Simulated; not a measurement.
Values are calculated unless marked as measured or tabulated.
Rg I, configuration [Rn] 5f14 6d10 7s1 (a chosen configuration; the ground configuration is not known). Code: a radial shooting solver on a logarithmic mesh with Libxc functionals. Model: Dirac Kohn-Sham, PBE, spin-unpolarised, spherical densities, finite nucleus; Fermi nuclear charge, rms radius 6.05 fm (estimated from 0.836 A^(1/3) + 0.57 fm).

Normalised radial functions P(r) = r R(r) (large component), r in bohr:

| r | 6d3/2 | 6d5/2 |
|---|---|---|
| 0.0008416 | 0.0001 | 0.0000 |
| 0.00115 | 0.0001 | 0.0000 |
| 0.001571 | 0.0002 | 0.0000 |
| 0.002146 | 0.0004 | 0.0001 |
| 0.002932 | 0.0008 | 0.0003 |
| 0.004005 | 0.0016 | 0.0006 |
| 0.005471 | 0.0031 | 0.0014 |
| 0.007475 | 0.0062 | 0.0033 |
| 0.01021 | 0.0123 | 0.0073 |
| 0.01395 | 0.0241 | 0.0157 |
| 0.01906 | 0.0454 | 0.0321 |
| 0.02604 | 0.0809 | 0.0613 |
| 0.03557 | 0.1318 | 0.1063 |
| 0.0486 | 0.1864 | 0.1598 |
| 0.06639 | 0.2088 | 0.1922 |
| 0.0907 | 0.1412 | 0.1493 |
| 0.1239 | -0.0431 | -0.0061 |
| 0.1693 | -0.2455 | -0.2039 |
| 0.2313 | -0.2419 | -0.2409 |
| 0.3159 | 0.0691 | 0.0142 |
| 0.4316 | 0.3928 | 0.3381 |
| 0.5897 | 0.2825 | 0.3047 |
| 0.8056 | -0.2497 | -0.1502 |
| 1.101 | -0.7340 | -0.6322 |
| 1.503 | -0.8419 | -0.8019 |
| 2.054 | -0.6442 | -0.6702 |
| 2.806 | -0.3691 | -0.4264 |
| 3.834 | -0.1612 | -0.2140 |
| 5.237 | -0.0519 | -0.0834 |
| 7.155 | -0.0111 | -0.0231 |

6d3/2: eigenvalue -8.169 eV, 3 radial nodes at r = 0.117, 0.299, 0.706 bohr, <r> = 1.76 bohr, 90 % of the charge inside 2.70 bohr. 6d5/2: eigenvalue -5.446 eV, 3 radial nodes at r = 0.123, 0.312, 0.738 bohr, <r> = 1.94 bohr, 90 % of the charge inside 3.03 bohr.

Time and hardware: the run behind this needed 0.2 s on one thread (processor not recorded).
